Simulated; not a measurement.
System: CH5SSi, charge 0, doublet. CH5SSi (SMILES [S][SiH2]C, doublet).
B3LYP-D3(BJ)/def2-TZVP minimum from the program:
```xyz
8

Si     0.3060     0.6662     0.0366
C      1.9093    -0.2793    -0.1353
S     -1.4289    -0.5800     0.0426
H      0.0732     1.5465    -1.1392
H      0.3304     1.5003     1.2625
H      2.0522    -0.9540     0.7104
H      2.7561     0.4108    -0.1663
H      1.9109    -0.8738    -1.0498
```
Charge 0, spin multiplicity 2.

Total energies in cc-pV(D+d)Z, 19 correlated electrons, 11 frozen orbitals. UHF or UKS for unpaired electrons; spin-orbit terms are left out. Correlated methods leave the cores frozen. No relativity.

```
method    program  energy (Eh)  minus CCSDT(Q) (mEh)
--------  -------  -----------  --------------------
HF        unnamed   -727.26683                419.22
MP2       unnamed   -727.61987                 66.17
CCSD      unnamed   -727.67347                 12.58
CCSD(T)   unnamed   -727.68410                  1.95
CCSDT(Q)  unnamed   -727.68605                  0.00
```

Rough core times of the program's runs on a shared machine: CCSD(T) 90 s, CCSDT(Q) 70 min.
